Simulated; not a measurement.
## Molecular dynamics of H10Si4

Input:

```yaml
crystal:
  periodic: [false, false, false]
  atoms:
    - { symbol: Si, position_ang: [0.009941, -0.067205, -0.057387] }
    - { symbol: H, position_ang: [0.033443, -0.236653, 1.39172] }
    - { symbol: Si, position_ang: [2.14939, 0.052459, -0.759109] }
    - { symbol: H, position_ang: [2.888861, -1.153433, -0.41527] }
    - { symbol: H, position_ang: [2.221026, 0.212252, -2.203994] }
    - { symbol: H, position_ang: [2.8436, 1.182676, -0.1592] }
    - { symbol: Si, position_ang: [-1.108121, 1.840259, -0.499726] }
    - { symbol: H, position_ang: [-2.485899, 1.769261, -0.035059] }
    - { symbol: H, position_ang: [-0.482401, 2.985288, 0.145665] }
    - { symbol: H, position_ang: [-1.142559, 2.109187, -1.929718] }
    - { symbol: Si, position_ang: [-1.043818, -1.858734, -0.931914] }
    - { symbol: H, position_ang: [-2.367866, -2.03098, -0.351907] }
    - { symbol: H, position_ang: [-1.211491, -1.719864, -2.371009] }
    - { symbol: H, position_ang: [-0.294705, -3.084413, -0.695592] }
basis:
  gaussian: { orbitals: STO-3G }
hamiltonian:
  xc: pbe
  dispersion: d4
md:
  timestep: 0.5
  n_steps: 300
  ensemble: nvt_nose_hoover
  temperature: 3000.0
  initial_velocities: maxwell_boltzmann
  seed: 47170
  nose_hoover: { tau: 20.0, chain_length: 5 }
  temperature_schedule:
    - { n_steps: 75, end_temperature: 3000.0 }
    - { n_steps: 225, end_temperature: 750.0 }
```

Run as:

```bash
$ dft run input.yaml --threads 1 --pin off --max-ram 2048MiB --backend cpu --events-out ev --progress --plain --runs-dir out
```

It starts from a relaxed structure.

Output, in part (step lines, the closing report, with atoms numbered from 0):

```
md step     0: t =     0.00 fs  T =  3000.0 K (target 3000.0 K)  F+E_penalty+E_count = -31291.23984462 eV  E_kin = 4.653360 eV  conserved = -31286.58648466 eV  (19 SCF iters)
[... lines left out ...]
Total energy: -31289.53532058 eV, -1149.8692142224 hartree
Atom 0 at     0.097563    -0.061190    -0.190453 Å, force     0.769627    -0.838737    -2.436560 eV/Å
Atom 1 at     0.447704     0.195065     1.110768 Å, force    -0.116360     0.008430     2.707650 eV/Å
Atom 2 at     2.255774     0.203792    -0.887530 Å, force     1.408101    -0.034857    -1.618203 eV/Å
Atom 3 at     3.080443    -0.072260     0.444308 Å, force    -0.842271     0.775982    -2.275520 eV/Å
Atom 4 at     2.599221    -0.867946    -1.917392 Å, force    -0.110483     0.750786     1.180083 eV/Å
Atom 5 at     2.612611     1.524647    -1.817761 Å, force    -0.652256    -2.185495     2.329435 eV/Å
Atom 6 at    -1.089194     1.684033    -0.713566 Å, force    -0.879338     2.849604    -1.173704 eV/Å
Atom 7 at    -0.209242     2.960145    -0.774540 Å, force    -1.158250    -1.503401     0.180525 eV/Å
Atom 8 at    -1.784941     1.615687    -2.078039 Å, force     0.640531    -0.028130     1.490942 eV/Å
Atom 9 at    -2.119206     1.860999     0.357823 Å, force     0.468745     0.093111    -0.781196 eV/Å
Atom 10 at    -1.262747    -1.879921    -0.472279 Å, force     2.642080     0.643628    -1.189540 eV/Å
Atom 11 at    -0.501682    -3.081938    -0.809979 Å, force    -0.260502     0.053942     0.080540 eV/Å
Atom 12 at    -1.757677    -1.956295     0.817248 Å, force    -1.345722    -0.555664     1.644424 eV/Å
Atom 13 at    -2.198136    -1.585724    -1.519584 Å, force    -0.563902    -0.029199    -0.138875 eV/Å
Dipole moment:    -0.110697    -0.188174     0.030426 e Å
```

The steps, from the saved trajectory:

```tsv
time (fs)	T (K)	potential energy less start (eV)	conserved less start (meV/atom)
0	3000	0.000	0.00
5	1860	1.811	0.60
10	950	3.356	1.62
15	2022	2.120	1.28
20	2366	2.185	0.97
25	1954	3.252	1.24
30	2285	3.214	2.02
35	1876	4.162	1.68
40	2364	3.614	1.11
45	2816	3.257	1.24
50	2082	4.768	2.22
55	2038	5.131	2.15
60	3814	2.772	0.45
65	3249	3.943	1.37
70	3027	4.380	1.99
75	2693	4.794	2.06
80	3374	3.318	1.40
85	3428	2.573	1.10
90	2348	3.428	1.21
95	1892	3.515	1.45
100	2636	2.067	0.66
105	2445	2.054	0.85
110	1760	2.768	1.41
115	1965	2.103	0.70
120	2012	1.682	0.56
125	1412	2.310	1.03
130	1541	1.809	1.05
135	1335	1.793	0.87
140	1224	1.751	0.62
145	1255	1.521	0.66
150	973	1.705	0.84
```

The run went to its last step. The conserved energy stayed within 3 meV per atom of its start (net change 0.84 meV per atom), so the integration is sound. The schedule's set-point averaged 1500 K over the second half and the system 2022 K, so it lags behind the ramp. A run of 0.15 ps of so small a system gives no equilibrium averages. Limits of this set-up: minimal basis.

The same pairs are bonded in the first frame and the last. Pairs count as bonded within 1.25 times the sum of covalent radii (0.12 Å more for H–H).

Last frame:

```xyz
14
Properties=species:S:1:pos:R:3
Si 0.098 -0.061 -0.191
H 0.448 0.195 1.111
Si 2.256 0.204 -0.887
H 3.080 -0.072 0.444
H 2.599 -0.868 -1.917
H 2.613 1.525 -1.818
Si -1.089 1.684 -0.714
H -0.209 2.960 -0.774
H -1.785 1.616 -2.078
H -2.119 1.861 0.358
Si -1.263 -1.880 -0.472
H -0.502 -3.082 -0.810
H -1.758 -1.956 0.817
H -2.198 -1.586 -1.520
```

Run time: 15 min on 1 thread of Arm Neoverse V1, with other jobs on the host, peak memory 0.1 GiB.
